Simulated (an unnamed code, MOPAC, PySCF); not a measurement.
Lewis adduct: BFH2 (SMILES BF) (first 4 atoms) with NH3 (SMILES N); geometry from B3LYP-D3(BJ)/def2-TZVP, rigid monomers moved along the line of their centres of mass till B1···N5 is 1.52 Å.
(charge 0, multiplicity 1):
```xyz
8

B     -0.1265    -0.3731     1.4373
F      0.9369     0.3792     0.9221
H     -1.2210     0.0935     1.2095
H     -0.0257    -1.5662     1.2531
N      0.0908    -0.1772     2.9308
H      0.0406     0.8063     3.1849
H      0.9980    -0.5328     3.2217
H     -0.6335    -0.6812     3.4344
```

Monomers are frozen at their geometry in the pair; levels with a basis set take the counterpoise correction. Rows marked so take none.

Cores are frozen in the correlated methods. Rows in 3-21G, 6-31G* carry no dispersion term and start afresh at each structure (6-31G* with six Cartesian d functions). MP2/6-31G* freezes PySCF's default core. The state reached by AM1 isn't checked.

Run with the unnamed code (Gaussian basis) for Hartree–Fock, density functionals and correlated methods; MOPAC for AM1 (differences of heats of formation); PySCF for 3-21G rows, 6-31G* rows, the dispersion terms. Values without a source in brackets are computed.

```tsv
level	interaction energy (kJ/mol)
AM1	-147.2
PBE-D3(BJ)/def2-TZVPPD	-142.6
PBE-D4/def2-TZVPPD	-142.2
B3LYP/3-21G (no counterpoise)	-185.3
B3LYP/6-31G*	-119.2
B3LYP-D4/def2-TZVPPD	-134.6
MP2/6-31G* (no counterpoise)	-152.0
MP2/aug-cc-pVTZ	-137.8
SCS-MP2/aug-cc-pVDZ	?
```

Task: Complete the blanks.

Result: 
- SCS-MP2/aug-cc-pVDZ, interaction energy (kJ/mol): -110.7

The unnamed code is a first-principles code.
